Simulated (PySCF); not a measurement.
## Frontier levels across methods

Species: furfural, C₅H₄O₂.
Numbering: `[O:1]=[CH:2][c:3]1[cH:4][cH:5][cH:6][o:7]1` (hydrogens: H8 on C2; H9 on C4; H10 on C5; H11 on C6)

Basis pcSseg-1 throughout (PySCF), one geometry. Geometry: PBE0-D3(BJ)/def2-SVP, one conformer, isolated molecule.

How do the orbital energies, the gap and the dipole change with the method?

| method | kind | HOMO (eV) | LUMO (eV) | gap (eV) | μ (D) | SCF cycles |
| --- | --- | --- | --- | --- | --- | --- |
| PBE | GGA | -5.93 | -2.71 | 3.22 | 3.55 | 17 |
| B97-D | GGA | -5.97 | -2.63 | 3.34 | 3.62 | 17 |
| BP86 | GGA | -6.06 | -2.81 | 3.25 | 3.59 | 17 |
| B97-2 | global hybrid | -7.07 | -1.87 | 5.20 | 3.62 | 15 |
| PBE0 | global hybrid | -7.31 | -1.82 | 5.49 | 3.60 | 15 |
| BHandHLYP | global hybrid | -8.11 | -0.76 | 7.35 | 3.67 | 14 |
| wB97X-D | range-separated hybrid | -9.07 | -0.08 | 8.99 | 3.55 | 15 |

The HOMO spans 3.14 eV, from PBE down to wB97X-D, and the gap runs from 3.22 eV (PBE) to 8.99 eV (wB97X-D). Over the methods PBE (0 %), B97-D (0 %), BP86 (0 %), B97-2 (21 %), PBE0 (25 %), BHandHLYP (50 %), a straight line through the gap against the share of exact exchange rises by 0.83 eV for each 10 % (correlation coefficient 0.998). The dipole ranges from 3.55 D (PBE) to 3.67 D (BHandHLYP). This basis has no diffuse functions.

The vertical ΔSCF ionisation energy at CAM-B3LYP/def2-SVPD is 9.38 eV; −ε(HOMO) comes closest to it with wB97X-D (9.07 eV).

Wall time of the runs with 11 atoms in the input: PBE0/pcSseg-1 NMR shielding, 10 s; wB97X-D/pcSseg-1 NMR shielding, 13 s; BP86/pcSseg-1 NMR shielding, 14 s; PBE/pcSseg-1 NMR shielding, 15 s; B97-2/pcSseg-1 NMR shielding, 20 s; B97-D/pcSseg-1 NMR shielding, 28 s; TDDFT CAM-B3LYP/def2-SVPD, 94 s. They ran on one thread (processor not recorded). The times give a sense of scale, and aren't a controlled comparison.
